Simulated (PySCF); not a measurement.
HSn (SMILES [SnH]), doublet, at a GFN2-xTB geometry (such geometries of metal compounds can be far from the true shape) (core potentials on Sn); M06L/def2-SV(P) (PySCF).

This input is right and runs as meant.

Here is a job for PySCF.
```python
from pyscf import gto, scf, dft

mol = gto.M(
    atom='''
Sn   -0.000000   -0.000000   -0.035442
H     0.000000    0.000000    1.772092
''',
    basis='def2-sv(p)',
    ecp={'Sn': 'def2-sv(p)'},
    charge=0,
    spin=1,
    verbose=3,
)

mf = dft.UKS(mol)
mf.xc = 'm06l'
mf.kernel()
```

It converges to -214.99476 Eh.

Edit:
```diff
     spin=1,
+    max_memory=4,
 )
```

Task: Predict the outcome of the edited job.

Result: max_memory was typed in GB, but PySCF reads MB. The program accepts it and gives the same energy as the correct input, -214.99476 Eh, so here the slip does no harm.

Edit:
```diff
 mf = dft.UKS(mol)
-mf.xc = 'm06l'
+mf.xc_code = 'm06l'
 mf.kernel()
```

Task: What happens when this is run?

Result: The functional was set on a name that is no attribute, so the default LDA ran. The run doesn't converge: `SCF not converged.`.

Edit:
```diff
-mf = dft.UKS(mol)
+mf = dft.RKS(mol)
 mf.xc = 'm06l'
```

Task: What does the program do after this edit?

Result: A restricted method was typed for an open shell. The run ends without an error, but with the result of another method (restricted open-shell): -214.99425 Eh against -214.99476 Eh for the correct input (0.323 kcal/mol).
